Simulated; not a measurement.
**Nudged elastic band run: F2H5NO2Ti**

The input (input.yaml):

```yaml
crystal:
  periodic: [false, false, false]
  atoms:
    - { symbol: Ti, position_ang: [-0.470064, -0.168626, 0.118192] }
    - { symbol: "N", position_ang: [-0.140327, 0.392512, 1.913688] }
    - { symbol: H, position_ang: [-0.460407, 1.296638, 2.225397] }
    - { symbol: H, position_ang: [-0.247506, -0.268057, 2.666852] }
    - { symbol: O, position_ang: [0.922863, 0.334911, -0.822188] }
    - { symbol: H, position_ang: [1.79984, 0.604746, -0.578053] }
    - { symbol: F, position_ang: [-1.899644, 0.644564, -0.487376] }
    - { symbol: O, position_ang: [-0.664048, -1.911176, 0.165009] }
    - { symbol: H, position_ang: [-0.457583, -2.771967, -0.161273] }
    - { symbol: F, position_ang: [2.577416, 0.873945, 1.485937] }
    - { symbol: H, position_ang: [1.71376, 0.722511, 1.766813] }
basis:
  gaussian: { orbitals: def2-SVP }
hamiltonian:
  xc: hf
neb:
  order_check: false
  images: 7
  f_tol: 0.03
  max_iterations: 60
  final_atoms:
    - { symbol: Ti, position_ang: [0.58920938, 0.65663688, -0.99519537] }
    - { symbol: "N", position_ang: [-0.35234435, -0.45711084, 3.26591382] }
    - { symbol: H, position_ang: [-1.32973601, -0.28230965, 3.43194192] }
    - { symbol: H, position_ang: [-0.1558779, -1.38983168, 3.58892792] }
    - { symbol: O, position_ang: [1.11542657, -0.57258763, -2.13822166] }
    - { symbol: H, position_ang: [1.31852607, -1.48249309, -2.27527956] }
    - { symbol: F, position_ang: [-0.87023153, 1.41621194, -1.59763197] }
    - { symbol: O, position_ang: [0.29291592, -0.01606245, 0.55527469] }
    - { symbol: H, position_ang: [0.07631067, -0.19544502, 1.4817983] }
    - { symbol: F, position_ang: [1.82193671, 1.89566115, -0.87344531] }
    - { symbol: H, position_ang: [0.16816448, 0.17733138, 3.84891521] }
  initial_path:
    images:
      - { positions_ang: [[-0.470064, -0.168626, 0.118192], [-0.140327, 0.392512, 1.913688], [-0.460407, 1.296638, 2.225397], [-0.247506, -0.268057, 2.666852], [0.922863, 0.334911, -0.822188], [1.79984, 0.604746, -0.578053], [-1.899644, 0.644564, -0.487376], [-0.664048, -1.911176, 0.165009], [-0.457583, -2.771967, -0.161273], [2.577416, 0.873945, 1.485937], [1.71376, 0.722511, 1.766813]] }
      - { positions_ang: [[-0.36159218, -0.14262638, 0.09201305], [-0.08565914, 0.30044578, 2.04004413], [-0.52556426, 0.88345616, 2.41959275], [0.04639432, -0.09012433, 2.72367045], [1.1223795, 0.29718481, -0.79662022], [1.89297492, 0.27521878, -0.63980654], [-1.71049052, 0.79807725, -0.51383786], [-0.678327, -1.87637643, -0.00909266], [-0.60882859, -2.6469606, -0.05167305], [2.14368762, 1.10355429, 1.2584174], [1.43932534, 0.84815166, 1.77029057]] }
      - { positions_ang: [[-0.25312037, -0.11662676, 0.0658341], [-0.03099128, 0.20837956, 2.16640027], [-0.59072153, 0.47027432, 2.6137885], [0.34029463, 0.08780835, 2.78048889], [1.321896, 0.25945862, -0.77105245], [1.98610984, -0.05430844, -0.70156008], [-1.52133705, 0.9515905, -0.54029973], [-0.692606, -1.84157686, -0.18319432], [-0.76007418, -2.5219542, 0.0579269], [1.70995924, 1.33316359, 1.0308978], [1.16489069, 0.97379232, 1.77376813]] }
      - { positions_ang: [[-0.14464855, -0.09062714, 0.03965515], [0.02367658, 0.11631334, 2.2927564], [-0.65587879, 0.05709249, 2.80798425], [0.63419495, 0.26574102, 2.83730734], [1.52141249, 0.22173243, -0.74548467], [2.07924476, -0.38383567, -0.76331362], [-1.33218357, 1.10510374, -0.56676159], [-0.70688499, -1.80677729, -0.35729598], [-0.91131977, -2.39694779, 0.16752685], [1.27623086, 1.56277288, 0.80337819], [0.89045603, 1.09943298, 1.7772457]] }
      - { positions_ang: [[-0.03617674, -0.06462752, 0.01347619], [0.07834445, 0.02424713, 2.41911253], [-0.72103606, -0.35608935, 3.00217999], [0.92809526, 0.4436737, 2.89412579], [1.72092899, 0.18400624, -0.7199169], [2.17237969, -0.71336289, -0.82506716], [-1.14303009, 1.25861699, -0.59322346], [-0.72116399, -1.77197772, -0.53139764], [-1.06256535, -2.27194139, 0.2771268], [0.84250247, 1.79238217, 0.57585859], [0.61602137, 1.22507364, 1.78072326]] }
      - { positions_ang: [[0.12016979, 0.11568858, -0.2386917], [-0.02932775, -0.09609236, 2.63081286], [-0.87321105, -0.33764443, 3.10962048], [0.65710197, -0.01470265, 3.06782632], [1.56955339, -0.00514223, -1.07449309], [1.95891628, -0.90564544, -1.18762026], [-1.07483045, 1.29801573, -0.84432559], [-0.46764401, -1.3329989, -0.25972956], [-0.77784635, -1.7528173, 0.57829468], [1.08736103, 1.81820192, 0.21353262], [0.50405715, 0.96313808, 2.29777125]] }
      - { positions_ang: [[0.27651632, 0.29600468, -0.49085959], [-0.13699995, -0.21643186, 2.84251318], [-1.02538603, -0.3191995, 3.21706096], [0.38610868, -0.47307899, 3.24152685], [1.41817778, -0.19429069, -1.42906928], [1.74545288, -1.09792799, -1.55017336], [-1.00663081, 1.33741447, -1.09542771], [-0.21412403, -0.89402008, 0.01193853], [-0.49312734, -1.23369321, 0.87946255], [1.33221959, 1.84402166, -0.14879336], [0.39209293, 0.70120251, 2.81481923]] }
      - { positions_ang: [[0.43286285, 0.47632078, -0.74302748], [-0.24467215, -0.33677135, 3.0542135], [-1.17756102, -0.30075458, 3.32450144], [0.11511539, -0.93145533, 3.41522738], [1.26680218, -0.38343916, -1.78364547], [1.53198947, -1.29021054, -1.91272646], [-0.93843117, 1.37681321, -1.34652984], [0.03939594, -0.45504126, 0.28360661], [-0.20840833, -0.71456912, 1.18063043], [1.57707815, 1.8698414, -0.51111933], [0.2801287, 0.43926695, 3.33186722]] }
      - { positions_ang: [[0.58920938, 0.65663688, -0.99519537], [-0.35234435, -0.45711084, 3.26591382], [-1.32973601, -0.28230965, 3.43194192], [-0.1558779, -1.38983168, 3.58892792], [1.11542657, -0.57258763, -2.13822166], [1.31852607, -1.48249309, -2.27527956], [-0.87023153, 1.41621194, -1.59763197], [0.29291592, -0.01606245, 0.55527469], [0.07631067, -0.19544502, 1.4817983], [1.82193671, 1.89566115, -0.87344531], [0.16816448, 0.17733138, 3.84891521]] }
```

Run as:

```bash
$ dft run input.yaml --threads 2 --pin off --max-ram 3072MiB --backend cpu --events-out ev --progress --plain --runs-dir out
```

Output, in part (warnings, iteration lines):

```
NEB end point (image 0): max|allowed force component| = 2.357e-2 eV/Å (the criterion of neb.relax_end_points is 1.000e-2)
NEB end point (image 8): max|allowed force component| = 8.760e-3 eV/Å (the criterion of neb.relax_end_points is 1.000e-2)
NEB iter   1: max|band force component| = 4.389e1 eV/Å  barrier→ = 13.9967 eV  barrier← = 15.2540 eV  Δτ_max = 0.2000 Å  (390 SCF iters)
NEB iter   2: max|band force component| = 1.064e1 eV/Å  barrier→ = 2.3317 eV  barrier← = 3.5890 eV  Δτ_max = 0.2000 Å  (318 SCF iters)
NEB iter   3: max|band force component| = 4.350e0 eV/Å  barrier→ = 1.2165 eV  barrier← = 2.4738 eV  Δτ_max = 0.2000 Å  (299 SCF iters)
NEB iter   4: max|band force component| = 2.186e0 eV/Å  barrier→ = 0.8971 eV  barrier← = 2.1543 eV  Δτ_max = 0.2000 Å  (288 SCF iters)
NEB iter   5: max|band force component| = 2.670e0 eV/Å  barrier→ = 0.5831 eV  barrier← = 1.8403 eV  Δτ_max = 0.1017 Å  (292 SCF iters)
NEB iter   6: max|band force component| = 1.867e0 eV/Å  barrier→ = 0.4612 eV  barrier← = 1.7185 eV  Δτ_max = 0.1029 Å  (288 SCF iters)
NEB iter   7: max|band force component| = 2.358e0 eV/Å  barrier→ = 0.3950 eV  barrier← = 1.6522 eV  Δτ_max = 0.0504 Å  (290 SCF iters)
NEB iter   8: max|band force component| = 1.220e0 eV/Å  barrier→ = 0.3733 eV  barrier← = 1.6305 eV  Δτ_max = 0.0501 Å  (292 SCF iters)
NEB iter   9: max|band force component| = 9.405e-1 eV/Å  barrier→ = 0.3542 eV  barrier← = 1.6115 eV  Δτ_max = 0.1005 Å  (292 SCF iters)
NEB iter  10: max|band force component| = 5.649e-1 eV/Å  barrier→ = 0.3368 eV  barrier← = 1.5940 eV  Δτ_max = 0.2000 Å  (292 SCF iters)
NEB iter  11: max|band force component| = 8.723e-1 eV/Å  barrier→ = 0.3838 eV  barrier← = 1.6410 eV  Δτ_max = 0.1013 Å  (294 SCF iters)
NEB iter  12: max|band force component| = 3.368e0 eV/Å  barrier→ = 0.3792 eV  barrier← = 1.6365 eV  Δτ_max = 0.0503 Å  (292 SCF iters)
NEB iter  13: max|band force component| = 8.439e-1 eV/Å  barrier→ = 0.3756 eV  barrier← = 1.6328 eV  Δτ_max = 0.1002 Å  (291 SCF iters)
NEB iter  14: max|band force component| = 2.074e-1 eV/Å  barrier→ = 0.3441 eV  barrier← = 1.6013 eV  CI = image 3  Δτ_max = 0.2000 Å  (290 SCF iters)
NEB iter  15: max|band force component| = 9.681e-1 eV/Å  barrier→ = 0.3055 eV  barrier← = 1.5627 eV  CI = image 3  Δτ_max = 0.0999 Å  (296 SCF iters)
NEB iter  16: max|band force component| = 5.030e-1 eV/Å  barrier→ = 0.2893 eV  barrier← = 1.5465 eV  CI = image 3  Δτ_max = 0.1988 Å  (291 SCF iters)
NEB iter  17: max|band force component| = 7.208e-1 eV/Å  barrier→ = 0.2744 eV  barrier← = 1.5317 eV  CI = image 3  Δτ_max = 0.1995 Å  (288 SCF iters)
NEB iter  18: max|band force component| = 8.300e-1 eV/Å  barrier→ = 0.2651 eV  barrier← = 1.5224 eV  CI = image 3  Δτ_max = 0.1993 Å  (286 SCF iters)
NEB iter  19: max|band force component| = 1.148e0 eV/Å  barrier→ = 0.2657 eV  barrier← = 1.5229 eV  CI = image 3  Δτ_max = 0.1993 Å  (288 SCF iters)
NEB iter  20: max|band force component| = 8.549e-1 eV/Å  barrier→ = 0.2593 eV  barrier← = 1.5165 eV  CI = image 3  Δτ_max = 0.1995 Å  (289 SCF iters)
NEB iter  21: max|band force component| = 1.095e0 eV/Å  barrier→ = 0.2708 eV  barrier← = 1.5281 eV  CI = image 3  Δτ_max = 0.2000 Å  (288 SCF iters)
NEB iter  22: max|band force component| = 6.785e-1 eV/Å  barrier→ = 0.2728 eV  barrier← = 1.5301 eV  CI = image 3  Δτ_max = 0.2000 Å  (290 SCF iters)
NEB iter  23: max|band force component| = 7.031e-1 eV/Å  barrier→ = 0.2929 eV  barrier← = 1.5501 eV  CI = image 3  Δτ_max = 0.2000 Å  (290 SCF iters)
NEB iter  24: max|band force component| = 8.244e-1 eV/Å  barrier→ = 0.3062 eV  barrier← = 1.5635 eV  CI = image 3  Δτ_max = 0.2000 Å  (287 SCF iters)
NEB iter  25: max|band force component| = 7.106e-1 eV/Å  barrier→ = 0.3285 eV  barrier← = 1.5858 eV  CI = image 3  Δτ_max = 0.2000 Å  (284 SCF iters)
NEB iter  26: max|band force component| = 6.402e-1 eV/Å  barrier→ = 0.3300 eV  barrier← = 1.5873 eV  CI = image 3  Δτ_max = 0.1997 Å  (284 SCF iters)
NEB iter  27: max|band force component| = 6.290e-1 eV/Å  barrier→ = 0.3427 eV  barrier← = 1.6000 eV  CI = image 3  Δτ_max = 0.1996 Å  (288 SCF iters)
NEB iter  28: max|band force component| = 6.904e-1 eV/Å  barrier→ = 0.3492 eV  barrier← = 1.6065 eV  CI = image 3  Δτ_max = 0.2000 Å  (288 SCF iters)
NEB iter  29: max|band force component| = 7.515e-1 eV/Å  barrier→ = 0.3466 eV  barrier← = 1.6038 eV  CI = image 3  Δτ_max = 0.2000 Å  (288 SCF iters)
NEB iter  30: max|band force component| = 7.754e-1 eV/Å  barrier→ = 0.3269 eV  barrier← = 1.5841 eV  CI = image 3  Δτ_max = 0.2000 Å  (299 SCF iters)
NEB iter  31: max|band force component| = 7.870e-1 eV/Å  barrier→ = 0.3080 eV  barrier← = 1.5652 eV  CI = image 3  Δτ_max = 0.2000 Å  (295 SCF iters)
NEB iter  32: max|band force component| = 8.986e-1 eV/Å  barrier→ = 0.2851 eV  barrier← = 1.5423 eV  CI = image 3  Δτ_max = 0.1008 Å  (284 SCF iters)
NEB iter  33: max|band force component| = 7.269e-1 eV/Å  barrier→ = 0.2651 eV  barrier← = 1.5223 eV  CI = image 3  Δτ_max = 0.1996 Å  (289 SCF iters)
NEB iter  34: max|band force component| = 6.813e-1 eV/Å  barrier→ = 0.2413 eV  barrier← = 1.4985 eV  CI = image 3  Δτ_max = 0.1999 Å  (288 SCF iters)
NEB iter  35: max|band force component| = 6.638e-1 eV/Å  barrier→ = 0.2247 eV  barrier← = 1.4819 eV  CI = image 3  Δτ_max = 0.1998 Å  (289 SCF iters)
NEB iter  36: max|band force component| = 6.241e-1 eV/Å  barrier→ = 0.2014 eV  barrier← = 1.4587 eV  CI = image 3  Δτ_max = 0.1979 Å  (288 SCF iters)
NEB iter  37: max|band force component| = 3.212e0 eV/Å  barrier→ = 0.3495 eV  barrier← = 1.6068 eV  CI = image 3  Δτ_max = 0.1026 Å  (287 SCF iters)
NEB iter  38: max|band force component| = 2.871e0 eV/Å  barrier→ = 0.3552 eV  barrier← = 1.6125 eV  CI = image 3  Δτ_max = 0.2000 Å  (292 SCF iters)
NEB iter  39: max|band force component| = 1.096e0 eV/Å  barrier→ = 0.3819 eV  barrier← = 1.6391 eV  CI = image 3  Δτ_max = 0.2000 Å  (289 SCF iters)
NEB iter  40: max|band force component| = 1.089e0 eV/Å  barrier→ = 0.4915 eV  barrier← = 1.7487 eV  CI = image 3  Δτ_max = 0.2000 Å  (298 SCF iters)
NEB iter  41: max|band force component| = 1.328e0 eV/Å  barrier→ = 0.6539 eV  barrier← = 1.9111 eV  CI = image 3  Δτ_max = 0.2000 Å  (295 SCF iters)
NEB iter  42: max|band force component| = 1.506e0 eV/Å  barrier→ = 0.7832 eV  barrier← = 2.0404 eV  CI = image 3  Δτ_max = 0.2000 Å  (290 SCF iters)
NEB iter  43: max|band force component| = 1.709e0 eV/Å  barrier→ = 0.8987 eV  barrier← = 2.1560 eV  CI = image 3  Δτ_max = 0.2000 Å  (290 SCF iters)
NEB iter  44: max|band force component| = 1.879e0 eV/Å  barrier→ = 0.9845 eV  barrier← = 2.2417 eV  CI = image 3  Δτ_max = 0.2000 Å  (289 SCF iters)
NEB iter  45: max|band force component| = 1.947e0 eV/Å  barrier→ = 1.0381 eV  barrier← = 2.2953 eV  CI = image 3  Δτ_max = 0.2000 Å  (288 SCF iters)
NEB iter  46: max|band force component| = 1.933e0 eV/Å  barrier→ = 1.0569 eV  barrier← = 2.3142 eV  CI = image 3  Δτ_max = 0.2000 Å  (290 SCF iters)
NEB iter  47: max|band force component| = 1.648e0 eV/Å  barrier→ = 0.9631 eV  barrier← = 2.2204 eV  CI = image 3  Δτ_max = 0.1997 Å  (295 SCF iters)
NEB iter  48: max|band force component| = 2.082e0 eV/Å  barrier→ = 1.1351 eV  barrier← = 2.3924 eV  CI = image 3  Δτ_max = 0.1025 Å  (298 SCF iters)
NEB iter  49: max|band force component| = 2.089e0 eV/Å  barrier→ = 1.1115 eV  barrier← = 2.3687 eV  CI = image 3  Δτ_max = 0.2000 Å  (292 SCF iters)
NEB iter  50: max|band force component| = 2.095e0 eV/Å  barrier→ = 1.0691 eV  barrier← = 2.3264 eV  CI = image 3  Δτ_max = 0.2000 Å  (299 SCF iters)
NEB iter  51: max|band force component| = 1.976e0 eV/Å  barrier→ = 1.0032 eV  barrier← = 2.2604 eV  CI = image 3  Δτ_max = 0.2000 Å  (293 SCF iters)
NEB iter  52: max|band force component| = 1.871e0 eV/Å  barrier→ = 0.9221 eV  barrier← = 2.1793 eV  CI = image 3  Δτ_max = 0.1995 Å  (296 SCF iters)
NEB iter  53: max|band force component| = 1.560e0 eV/Å  barrier→ = 0.7127 eV  barrier← = 1.9700 eV  CI = image 3  Δτ_max = 0.2000 Å  (289 SCF iters)
NEB iter  54: max|band force component| = 2.293e0 eV/Å  barrier→ = 0.6911 eV  barrier← = 1.9483 eV  CI = image 3  Δτ_max = 0.1007 Å  (290 SCF iters)
NEB iter  55: max|band force component| = 1.799e0 eV/Å  barrier→ = 0.6071 eV  barrier← = 1.8644 eV  CI = image 3  Δτ_max = 0.1993 Å  (290 SCF iters)
NEB iter  56: max|band force component| = 1.084e0 eV/Å  barrier→ = 0.5069 eV  barrier← = 1.7641 eV  CI = image 3  Δτ_max = 0.1983 Å  (293 SCF iters)
NEB iter  57: max|band force component| = 9.546e-1 eV/Å  barrier→ = 0.4546 eV  barrier← = 1.7119 eV  CI = image 3  Δτ_max = 0.2000 Å  (289 SCF iters)
NEB iter  58: max|band force component| = 1.013e0 eV/Å  barrier→ = 0.3589 eV  barrier← = 1.6162 eV  CI = image 3  Δτ_max = 0.2000 Å  (289 SCF iters)
NEB iter  59: max|band force component| = 1.130e0 eV/Å  barrier→ = 0.3070 eV  barrier← = 1.5642 eV  CI = image 3  Δτ_max = 0.2000 Å  (294 SCF iters)
NEB iter  60: max|band force component| = 1.062e0 eV/Å  barrier→ = 0.2401 eV  barrier← = 1.4973 eV  CI = image 3  Δτ_max = 0.2000 Å  (291 SCF iters)
Error: NEB band did not converge after 60 iterations: max|band force component| = 1.06e0 eV/Å (threshold 3.0e-2); raise `neb.max_iterations` in a new run, which can start from the last band evaluated (`neb.initial_path`, with `crystal.atoms` and `neb.final_atoms` set to its first and last images), …
```

It did not converge within its limit. The band didn't meet its force threshold, so its energies are provisional: the largest band force was still 1.06 eV/Å, and over the last iterations the top moved between 0.24 and 0.36 eV. Neighbouring images lie up to 5.2 Å apart, so the band is torn or far too coarse. Inner images lie below an end point, which means an intermediate or an end that isn't the lowest structure nearby. The orbitals stay closed-shell, which can raise the energy where a bond breaks towards radicals; this wasn't checked here.

Final band (atoms are numbered from 1 in the order of the input):

```
image  path coordinate (Å)  energy (kJ/mol)  Ti1–N2 (Å)  F10–H11 (Å)  Ti1–F10 (Å)
    0                 0.00              0.0        1.91         0.92         3.50
    1                 5.19             13.8        1.90         0.92         4.07
    2                10.37             11.9        1.90         0.91         3.76
    3                15.56             23.2        1.92         0.92         3.51
    4                19.27           -122.4        2.29         2.67         1.80
    5                22.97           -113.7        2.32         2.42         1.81
    6                26.68           -130.1        2.36         3.07         1.79
    7                30.39           -115.8        4.06         4.97         1.75
    8                34.10           -121.3        4.50         5.29         1.75
```

The run took 11 min on 2 threads of Intel(R) Xeon(R) 6975P-C (Granite Rapids) (shared host), peak memory 0.34 GiB.
